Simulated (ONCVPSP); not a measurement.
**What one change does to a pseudopotential (At, ONCV)**

astatine, optimised norm-conserving Vanderbilt (ONCV), made with ONCVPSP 4.0.1 (PBEsol, scalar-relativistic). Core [Kr] 4d10 4f14, reference 5s2 5p6 5d10 6s2 6p3 (charge +2). Waves: 5s+6s: rc 1.40 bohr, ncon 5, nbas 10, qcut 10.4 1/bohr, 2 projectors; 5p+6p: rc 1.55 bohr, ncon 4, nbas 8, qcut 9.6 1/bohr, 2 projectors; 5d: rc 1.40 bohr, ncon 4, nbas 9, qcut 8.9 1/bohr, 3 projectors, debl 2.7 Ha. Local part: polynomial inside 0.95 bohr (lpopt 5, dvloc0 6 Ha). Core correction: Teter function, fcfact 3.75, rcfact 1.6.

Change: local potential polynomial inside 0.90 bohr (lpopt 5, dvloc0 0 Ha).

Cutoffs: the cutoffs (Ha) at which the residual kinetic energy of the hardest occupied pseudo-wave falls to 1 and 0.1 mHa per electron; they do not see the model core or the augmentation charge, which bear on the density cutoff. Errors are all-electron minus pseudo energies relative to the spin-unpolarised reference configuration.

Task: How do hardness, ghosts and transferability respond?

Result: The potential gets neither clearly harder nor softer (40 Ha and 47 Ha → 40 Ha and 47 Ha); the lowest positive-energy flag moves from s at 211.6 eV to s at 29.7 eV; the errors of the 4 common tests hardly move; neither file shows a bound ghost.

```tsv
quantity	base	changed
cutoff, loose	40 Ha	40 Ha
cutoff, tight	47 Ha	47 Ha
bound ghosts	none	none
GHOST(+) flags under 300 eV	s at 211.6 eV	s at 29.7 eV, p at 248.6 eV
error for 5s2 5p6 5d10 6s2 6p5, meV [ΔE -29.28 eV]	+13	+13
error for 5s2 5p6 5d10 6s2 6p4, meV [ΔE -18.76 eV]	+8.8	+8.8
error for 5s2 5p6 5d10 6s2 6p2, meV [ΔE 27.70 eV]	-15	-14
error for 5s2 5p6 5d9 6s2 6p6, meV [ΔE 5.43 eV]	-23	-22
s: phases at 1.42 bohr within 0.05 rad from the reference energy up to (Ha; the scan ends near 5)	to the end of the scan	n/a
p: phases at 1.57 bohr within 0.05 rad from the reference energy up to (Ha; the scan ends near 5)	to the end of the scan	to the end of the scan
d: phases at 1.42 bohr within 0.05 rad from the reference energy up to (Ha; the scan ends near 5)	to the end of the scan	to the end of the scan
rms error of d²Exc/dni dnj with the model core, mHa	1.83	1.83
```

Time and hardware: two timed runs behind this took 6.3 s of wall time each, on one thread (processor not recorded).
